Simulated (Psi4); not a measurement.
AlI3 (SMILES [I][Al]([I])[I]), singlet, geometry from GFN2-xTB (such geometries of metal compounds can be far from the true shape) (core potentials on I), with bond 3-1 at 1.25 times its length.

Psi4 was given this input:
```
memory 2 GB

molecule {
0 1
  Al   -0.00000000   -0.00000000   -0.00000000
  I    -2.05711704   -1.44131268   -0.05276184
  I     0.00824266    2.77883454   -1.46299320
  I     2.05052292   -0.78175495    1.22315640
}

set basis def2-svp
set stability_analysis check
set scf_type pk

energy('scf')
print_variables()
```

Task: Estimate the total energy that HF/def2-SVP (Psi4 1.11) returns for this input.

Result: -30801.7961 eV

Task: Give the dipole moment at the level HF/def2-SVP.

Result: 3.09 D

Task: What nuclear repulsion energy does HF/def2-SVP give?

Result: 402.5208 Eh

Task: What number of basis functions does HF/def2-SVP give?

Result: 96
